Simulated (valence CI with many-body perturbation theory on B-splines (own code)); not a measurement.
Values are calculated unless marked as measured or tabulated.
**Th¹⁸⁺: input, log and results**

Level of theory: configuration interaction combined with many-body perturbation theory (CI+MBPT): four valence electrons over a frozen Dirac-Fock core [Xe] 4f14, a basis of 3 s, 3 p, 2 d, 2 f functions for each j, with the one-electron correlation potential Σ1 (screened to all orders), the two-electron term Σ2, the three-electron term Σ3, Breit, model QED; selected single and double excitations, second order for the rest, scaled by the run's own slope (own B-spline code, finite nucleus).

Command, and the settings that its task file holds:

```sh
python run_cv.py task.json out
```

```
atom Th  Z=90  mass_number=232  rms_radius_fm=5.7848
core [Xe] 4f14
valence 5d4
avg = 1
basis = S
breit = 1
cap = 10000
capref = 1200
cscale = 1
de = 0.0
dress = 0
eps = 2e-08
extrap = 1
h = 0.27
hh = 1
l2 = 3
lcore = 6
maxit = 60
n2 = 5
natural = 1
nlev = 21
nno = [0, 0, 0, 0, 0]
nroot = 26
nsp = [3, 3, 2, 2, 0]
pt2 = 1
qed = 1
rpa = 1
s1 = 1
s2 = 1
s3 = 1
screen = 1
tol = 2e-05
whole = 1
```

It took 38 s on 1 thread of Arm Neoverse V2, on a shared host.

Log. The first blocks belong to the next ion, which gives the ionisation energy. Fields: 2J, parity (1 odd), roots, reference size, generating configurations, candidates as configurations/state functions, variational space P, stored matrix elements, Davidson steps; e2 is the range of second-order energies in hartree. The first line gives the box (bohr), its intervals, the orbitals and the steps of their self-consistent field. Window is the range of levels sought, series limit the energy at which the first omitted orbital would enter, core excitation an estimate of the first excitation out of the core, left out the lowest levels not solved, and shifts from estimates the range by which levels moved from their first estimate, all in cm⁻¹.

```
rmax 9.9 intervals 61 orbitals 17 references ['5d4', '5d3 6s', '5d3 5f', '5d3 6p'] scf 5 t 1.5
2J=3 par=0 roots 2 ref 43 generators 5 cand 180/397 P 113/243 nnz 0 it 0
2J=3 par=0 roots 2 ref 43 generators 10 cand 217/443 P 153/333 nnz 0 it 0
   second order: generators 11 cand 201/389 e2 -0.00000 -0.00000
reference levels 556, estimated 32, window 209867 1/cm; series limit 2149859, core excitation 719121
2J=0 par=0 roots 4 ref 17 generators 6 cand 338/668 P 226/397 nnz 0 it 0
2J=0 par=0 roots 4 ref 17 generators 12 cand 437/842 P 316/590 nnz 0 it 0
   second order: generators 18 cand 549/1032 e2 -0.00000 -0.00000
2J=2 par=0 roots 4 ref 36 generators 8 cand 437/2093 P 194/795 nnz 0 it 0
2J=2 par=0 roots 4 ref 36 generators 10 cand 393/1913 P 248/1090 nnz 0 it 0
   second order: generators 17 cand 740/3541 e2 -0.00001 -0.00000
2J=4 par=0 roots 6 ref 51 generators 9 cand 434/3017 P 222/1204 nnz 0 it 0
2J=4 par=0 roots 6 ref 51 generators 11 cand 392/2788 P 284/1626 nnz 0 it 6
   second order: generators 21 cand 738/5073 e2 -0.00001 -0.00000
2J=8 par=0 roots 6 ref 42 generators 8 cand 431/3231 P 199/1080 nnz 0 it 0
2J=8 par=0 roots 6 ref 42 generators 11 cand 399/3066 P 257/1479 nnz 0 it 4
   second order: generators 16 cand 593/4708 e2 -0.00001 -0.00000
2J=6 par=0 roots 5 ref 49 generators 8 cand 436/3386 P 182/1128 nnz 0 it 0
2J=6 par=0 roots 5 ref 49 generators 10 cand 402/3193 P 233/1531 nnz 0 it 4
   second order: generators 15 cand 709/5441 e2 -0.00001 -0.00000
2J=10 par=0 roots 2 ref 25 generators 5 cand 389/2569 P 137/707 nnz 0 it 0
2J=10 par=0 roots 2 ref 25 generators 7 cand 417/2608 P 169/939 nnz 0 it 0
   second order: generators 9 cand 516/3431 e2 -0.00000 -0.00000
2J=12 par=0 roots 2 ref 14 generators 4 cand 355/1857 P 136/506 nnz 0 it 0
2J=12 par=0 roots 2 ref 14 generators 7 cand 376/1894 P 172/682 nnz 0 it 0
   second order: generators 9 cand 471/2542 e2 -0.00000 -0.00000
left out: unestimated 302134, estimated 249287, shifts from estimates -15 to 0
operators 4.7
```

The Davidson iterations converged. The settings are bad on purpose, so the numbers may not be properties of the ion.

No measured spectrum was set against this ion. As an estimate, terms of the open shell hold to 2 to 4 % of their energy, and close levels can change places. Only levels of the ground parity were solved; by the run's estimate the other parity begins above the list, which can be wrong where configurations are misplaced.

```
Valence energy                            : -68.69366 hartree
Ionisation energy                         : 425.47 eV (NIST: 424 ± 3 eV (theoretical))
Reference configurations for the orbitals : 5d4, 5d3 6s, 5d3 5f, 5d3 6p
Radial orbitals                           : 17
Box radius                                : 9.918 bohr
Largest variational space                 : 1626
Lowest levels                             : (5d3/2^4) J=0 0.0, (5d3/2^3 5d5/2) J=1 52389, (5d3/2^3 5d5/2) J=2 73938, (5d3/2^3 5d5/2) J=4 75075, (5d3/2^3 5d5/2) J=3 80897, (5d3/2^2 5d5/2^2) J=0 121680, (5d3/2^2 5d5/2^2) J=2 [a] 125900, (5d3/2^2 5d5/2^2) J=4 [a] 126950, (5d3/2^2 5d5/2^2) J=3 [a] 129330, (5d3/2^2 5d5/2^2) J=5 138250, (5d3/2^2 5d5/2^2) J=1 142860, (5d3/2^2 5d5/2^2) J=6 144690, (5d3/2^2 5d5/2^2) J=3 [b] 151300, (5d3/2^2 5d5/2^2) J=4 [b] 151760 cm⁻¹
```

Levels are named by their leading jj configuration (3d3/2^4 stands for four electrons in 3d with j = 3/2), which in mixed levels can hold well under half, so a name can repeat and another be missing. Letters in brackets count levels of one name in rising energy.
